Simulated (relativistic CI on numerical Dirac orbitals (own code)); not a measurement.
# Energy levels of Ds⁸³⁺

Computed by Dirac-Coulomb-Breit CI, separate exchange-only KLI orbitals for each configuration, model QED (radiative potential, 1s self-energy scaled to tabulated hydrogen-like ionisation energies), unscaled Slater integrals (own radial code, finite nucleus).

CI space (outside the closed core [Ne]): 3s2.3p6.3d9, 3s2.3p5.3d10, 3s.3p6.3d10, 3s2.3p6.3d8.4s, 3s2.3p6.3d8.4p, 3s2.3p6.3d8.4d, 3s2.3p4.3d10.4s, 3s2.3p5.3d9.4s, 3s2.3p6.3d8.4f, 3s2.3p6.3d7.4s2, 3s2.3p4.3d10.4p, 3s2.3p5.3d9.4p, 3s2.3p6.3d7.4s.4p, 3s2.3p4.3d10.4d, 3s.3p5.3d10.4s, 3s2.3p6.3d7.4s.4d. Levels of other configurations are missing.

The lowest level is 3s2.3p6.3d9 2D_5/2, with 100 % of that term; Hund's rules for 3s2.3p6.3d9 give 2D with J = 5/2, in agreement.

```tsv
No.	Configuration	Term	J	E (10³ cm⁻¹)	%	Next component (%)	Landé g
1	3s2.3p6.3d9	2D	5/2	0.0	100		1.172
2	3s2.3p6.3d9	2D	3/2	3536.4	100		0.769
3	3s2.3p5.3d10	2P°	3/2	8867.3	100		1.303
4	3s2.3p5.3d10	2P°	1/2	28802.5	100		0.619
5	3d8(3F).4s	4F	9/2	31448.4	82	18 2G	1.267
6	3d8(3F).4s	2F	7/2	31496.5	61	21 4F	1.088
7	3d8(1D).4s	2D	5/2	31590.3	48	44 4P	1.332
8	3d8(1D).4s	2D	3/2	31616.2	49	36 2P	1.002
9	3d8(1S).4s	2S	1/2	31893.1	57	29 4P	1.988
10	3s.3p6.3d10	2S	1/2	32547.3	100		1.955
11	3d8(3F).4p	4D°	7/2	33030.4	44	26 2F°	1.238
12	3d8(3F).4p	2G°	9/2	33047.9	41	25 4G°	1.118
13	3d8(1D).4p	2P°	3/2	33165.5	30	29 2D°	1.270
14	3d8(1D).4p	2F°	5/2	33175.2	39	30 2D°	1.064
15	3d8(1S).4p	2P°	1/2	33467.2	67	24 4D°	0.644
16	3d8(3F).4s	4F	7/2	34987.8	76	23 2F	1.187
17	3d8(3F).4s	4F	5/2	35003.6	63	36 2F	0.945
18	3d8(3P).4s	4P	5/2	35123.2	49	23 2F	1.282
19	3d8(3P).4s	4P	3/2	35137.8	28	26 2P	1.074
20	3d8(1G).4s	2G	9/2	35167.2	82	18 4F	1.122
21	3d8(1G).4s	2G	7/2	35183.2	81	16 2F	0.908
22	3d8(3P).4s	4P	3/2	35207.6	63	33 2P	1.535
23	3d8(3P).4s	2P	1/2	35238.8	67	33 4P	1.308
24	3d8(3F).4p	4G°	7/2	36563.4	54	19 2G°	0.992
25	3d8(3F).4p	4F°	5/2	36579.2	38	27 4D°	1.090
26	3s2.3p6.3d8.4p	2D°	3/2	36697.2	26	23 4D°	1.173
27	3d8(3P).4p	2D°	5/2	36718.2	29	26 2F°	1.062
28	3d8(1G).4p	2H°	9/2	36736.0	61	29 2G°	0.973
29	3d8(3P).4p	4P°	1/2	36764.7	51	28 4D°	1.759
30	3d8(1G).4p	2F°	7/2	36778.5	53	33 2G°	1.062
31	3d8(3P).4p	4D°	3/2	36819.4	42	32 2P°	1.258
32	3d8(3F).4s	4F	3/2	38608.7	65	30 2D	0.539
33	3d8(3F).4s	2F	5/2	38627.1	37	29 2D	1.015
34	3d8(1S).4s	2S	1/2	38960.2	43	38 4P	1.969
35	3s2.3p5.3d9.4s	4F°	9/2	40017.9	92	4 3s2.3p6.3d8.4p 4F°	1.298
36	3s2.3p5.3d9.4s	2F°	7/2	40110.1	71	22 4F°	1.141
37	3s2.3p5.3d9.4s	2D°	5/2	40140.2	37	31 4P°	1.304
38	3d8(3F).4p	4G°	5/2	40177.8	47	39 2F°	0.750
39	3s2.3p5.3d9.4s	2D°	3/2	40211.4	47	31 2P°	1.032
40	3d8(3F).4p	2D°	5/2	40238.1	33	28 3s2.3p5.3d9.4s 2D°	1.125
41	3d8(3F).4p	2D°	3/2	40253.3	43	30 4F°	0.804
42	3s2.3p5.3d9.4s	4D°	7/2	40261.2	34	26 3s2.3p6.3d8.4p 2F°	1.249
43	3d8(3F).4p	4G°	11/2	40330.8	82	18 2H°	1.216
44	3d8(1D).4p	2P°	1/2	40395.0	37	31 3s2.3p5.3d9.4s 2P°	0.912
45	3d8(3F).4p	4F°	9/2	40410.9	52	35 2G°	1.210
46	3s2.3p5.3d9.4s	2P°	3/2	40463.5	28	27 3s2.3p6.3d8.4p 2P°	1.295
47	3d8(1D).4p	2F°	7/2	40515.2	47	42 4D°	1.222
48	3d8(1D).4p	2D°	5/2	40543.2	45	21 4P°	1.242
49	3d8(1S).4p	2P°	1/2	40549.5	55	32 4D°	0.643
50	3s2.3p5.3d9.4s	4D°	7/2	40564.5	39	24 3s2.3p6.3d8.4p 2F°	1.261
51	3s2.3p5.3d9.4s	2D°	5/2	40640.2	34	25 3s2.3p6.3d8.4p 2D°	1.115
52	3d8(1D).4p	2P°	3/2	40661.6	28	27 3s2.3p5.3d9.4s 2P°	1.259
53	3s2.3p5.3d9.4s	2P°	1/2	40728.1	48	24 3s2.3p6.3d8.4p 2P°	0.890
54	3d8(1S).4p	2P°	3/2	40854.1	49	11 3s2.3p5.3d9.4s 2P°	1.329
55	3s2.3p5.3d9.4p	4D	7/2	41621.1	53	25 4F	1.285
56	3s2.3p5.3d9.4p	2G	9/2	41644.2	44	30 4G	1.156
57	3s2.3p5.3d9.4p	2F	5/2	41756.8	38	28 2D	1.069
58	3s2.3p5.3d9.4p	2P	3/2	41760.6	29	27 2D	1.264
59	3s2.3p5.3d9.4p	4P	5/2	41885.3	29	23 2D	1.307
60	3s2.3p5.3d9.4p	2F	7/2	41963.4	36	22 4F	1.143
61	3s2.3p5.3d9.4p	2D	3/2	42110.0	50	18 2P	0.954
62	3s2.3p5.3d9.4p	2P	1/2	42119.0	39	25 2S	1.263
63	3d8(3F).4d	2H	11/2	42462.9	46	29 4H	1.069
64	3d8(3F).4d	2G	9/2	42520.0	31	30 4G	1.112
65	3d8(3F).4d	4F	7/2	42544.5	28	26 4D	1.178
66	3d8(3F).4d	4P	5/2	42558.2	33	23 4D	1.320
67	3d8(1D).4d	2F	5/2	42627.6	39	19 2D	1.051
68	3d8(1D).4d	2G	7/2	42633.4	42	28 2F	1.015
69	3d8(1D).4d	2D	3/2	42658.8	38	19 4D	1.072
70	3d8(3P).4d	4P	1/2	42707.6	33	32 2P	1.516
```

Energies count from the lowest computed level; ° marks odd parity. Percentages are summed over parent terms; the parents shown are those of the largest component, closed shells are left out there.

The mean weight of the leading LS term, summed over parents, in these 70 levels is 51 %, and that of the leading jj configuration (from the same eigenvectors) 92 %, so jj coupling describes them better and the LS labels are nominal.

At this charge energies of transitions that change n are usually good to better than 1 %, and those within a shell (Δn = 0) to a few per cent.

LS names give the leading component of a level, which can be under half, so a name can repeat, a term be missing and a line seem to break the LS rules.

The run behind this took 1.1 s on one thread (processor not recorded).
